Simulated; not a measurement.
Exchange energies: the exact (Fock) value of the Kohn-Sham orbitals and density-functional approximations, as 100 (|E| - |E exact|)/|E exact|, negative where the magnitude is too small. Species: Am+ [Rn] 5f7 7s1; Ca [Ar] 4s2; B+ [He] 2s2; Gd3+ [Xe] 4f7; Zn [Ar] 3d10 4s2. Method: non-relativistic Kohn-Sham, exchange-only B88, spin-polarised, spherical densities, point nucleus; computed with a radial shooting solver on a logarithmic mesh with Libxc functionals. Every spin shell is full or empty, so the densities are truly spherical. Functionals are evaluated on that one density, not self-consistently.

functional,Am+,Ca,B+,Gd3+,Zn
exact (hartree),-454.631,-35.1725,-3.48215,-235.744,-69.3969
LDA,-3.51,-7.36,-12.96,-4.21,-5.61
RPBE,-0.22,-0.01,+0.64,-0.13,+0.28
SOGGA,-1.68,-3.28,-5.45,-1.93,-2.33
B86b,-0.01,+0.11,-0.09,+0.10,+0.49
EV93,-0.55,+0.90,+4.74,-0.32,+0.58
TPSS,-0.46,+0.18,+0.50,-0.27,+0.36
revTPSS,-0.88,-0.54,+0.30,-0.82,-0.39
MS2,-0.67,+0.01,+0.59,-0.54,-0.02

Timing: 5 timed runs behind this needed 0.07 to 0.3 s of wall time each (median 0.17 s), on one thread (processor not recorded).
